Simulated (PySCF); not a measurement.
## Finite-field polarisability of Pt⁺ (platinum, charge +1)

[Xe] 4f14 5d9, 2D determinant. Computed with PySCF 2.14 in aug-cc-pwCVDZ-PP with ECP60MDF, with scalar relativity through the core potential. Frozen: 5s2 5p6. Energy changes in a uniform field (μhartree):

| axis | F (au) | HF | MP2 | CCSD | CCSD(T) |
| --- | --- | --- | --- | --- | --- |
| x | 0.0039 | -100.909 | -102.649 | -103.576 | -105.123 |
| x | 0.0078 | -403.888 | -410.784 | -414.546 | -420.742 |
| z | 0.0038 | -101.064 | -102.818 | -102.212 | -103.246 |
| z | 0.0076 | -404.577 | -411.543 | -409.133 | -413.264 |

By symmetry the remaining axis equals x.

**Question.** Derive α along x at CCSD(T) from the two fields.

**Answer.** With ΔE = −αF²/2 − γF⁴/24, α = −(16 ΔE(F) − ΔE(2F))/(6F²) = 13.82 bohr³.

**Question.** And the mean polarisability at each level?

**Answer.** The components xx, yy, zz at CCSD(T) are 13.82, 13.82, 14.30, the third axis being equal by symmetry to one of the two computed. Means: HF 13.51, MP2 13.74, CCSD 13.80, CCSD(T) 13.98 bohr³.

Spin-orbit coupling, absent here, splits the open shell strongly.

A double-zeta set is small for polarisabilities.
